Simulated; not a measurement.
All-electron atom: neutral radium in [Rn] 7p2 (not the ground configuration). Method: Dirac Kohn-Sham, PBEsol, spin-unpolarised, spherical densities, finite nucleus; open shells fill j = l - 1/2 first; Fermi nuclear charge, rms radius 5.7211 fm; computed with a radial shooting solver on a logarithmic mesh with Libxc functionals.

Unscreened Slater integrals over Kohn-Sham orbitals (eV). Large and small components are both included. Empty in this configuration: 7p3/2.

| integral | value |
|---|---|
| F0(7p1/2,7p1/2) | 4.1706 |
| F0(7p1/2,6p3/2) | 5.2307 |
| G2(7p1/2,6p3/2) | 0.27375 |
| F0(7p1/2,6p1/2) | 5.2793 |
| G0(7p1/2,6p1/2) | 0.17576 |
| F0(7p1/2,6s1/2) | 5.3247 |
| G1(7p1/2,6s1/2) | 0.27943 |
| F0(7p1/2,7p3/2) | 3.9437 |
| G2(7p1/2,7p3/2) | 2.1056 |
| F0(6p3/2,6p3/2) | 11.386 |
| F2(6p3/2,6p3/2) | 6.2118 |
| F0(6p3/2,6p1/2) | 12.035 |
| G2(6p3/2,6p1/2) | 6.2776 |
| F0(6p3/2,6s1/2) | 12.623 |
| G1(6p3/2,6s1/2) | 7.4967 |
| F0(6p3/2,7p3/2) | 4.7407 |
| F2(6p3/2,7p3/2) | 0.99178 |
| G0(6p3/2,7p3/2) | 0.16681 |
| G2(6p3/2,7p3/2) | 0.22664 |
| F0(6p1/2,6p1/2) | 12.860 |
| F0(6p1/2,6s1/2) | 13.631 |
| G1(6p1/2,6s1/2) | 9.2775 |
| F0(6p1/2,7p3/2) | 4.7810 |
| G2(6p1/2,7p3/2) | 0.23686 |
| F0(6s1/2,6s1/2) | 14.605 |
| F0(6s1/2,7p3/2) | 4.8186 |
| G1(6s1/2,7p3/2) | 0.30313 |
| F0(7p3/2,7p3/2) | 3.7615 |
| F2(7p3/2,7p3/2) | 2.0819 |

Run time: the calculation behind this needed 0.19 s (wall time) on one thread (processor not recorded).
